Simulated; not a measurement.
`C[Si]1([AlH2])BC1` + `FC([SiH3])Br` → `C[Si]1(Br)BC1` + `F[CH]([AlH2])[SiH3]`  (redistribution)

Program: an electronic-structure code. Geometries: PBE0-D4/def2-TZVP. ΔE: electronic, gas phase. CBS: MP2 limit from def2 TZ/QZ plus the TZ coupled-cluster correction, frozen cores. Functionals use def2-TZVPP. B3LYP here is the variant with VWN-RPA as its local correlation; programs differ in this. For Br outer-core shells are correlated without core-valence functions, which leaves a few kJ/mol of doubt a bond. Scalar relativity is left out up to krypton.

| level | ΔE (kcal/mol) |
| --- | --- |
| PBE0-D4 | -22.4 |
| ωB97M-V | -26.8 |
| r2SCAN | -23.0 |
| B3LYP | -26.5 |
| HF/def2-TZVPP | -30.9 |
| MP2/def2-QZVPP | -28.3 |
| MP2/CBS(def2) | -28.7 |
| CCSD/CBS(def2) | -27.1 |

What does CCSD(T)/CBS give? (Estimate.)

The program gave: -26.1 kcal/mol. The listed levels differ from it by 3.7, -0.7, 3.1, -0.4, -4.8, -2.2, -2.6, -1.0 kcal/mol.

Largest T1 diagnostic among the species: 0.015.

The D4 term adds +0.8 kcal/mol with B3LYP and +0.3 kcal/mol with PBE0; it sums over pairs of atoms, weighted by their polarisabilities, and B3LYP, whose exchange is more repulsive, gets the larger term. In def2-TZVPP, CCSD(T) changes the Hartree–Fock value by +6.0 kcal/mol (the triples alone add +1.0 kcal/mol) and MP2 changes it by +3.4 kcal/mol.

CCSD(T)/CBS has its own doubt, a few kJ/mol and more with outer-core shells, so smaller differences from it don't rank the levels.

Wall times of runs on species here (8 to 13 atoms): PBE0-D4/def2-TZVPP single point (4 runs), 2.6 to 4.5 s each on 2 to 4 threads; wB97M-V/def2-TZVPP single point (4 runs), 9 to 18 s each on 2 to 4 threads; PBE0-D4/def2-TZVP relaxation (4 runs), 22 to 46 s each on 2 to 4 threads; PBE0-D4/def2-TZVP vibrational analysis, 3 min on 2 threads. They ran on Arm Neoverse V1 or Arm Neoverse V2. The hosts were shared, and the program was a development build.
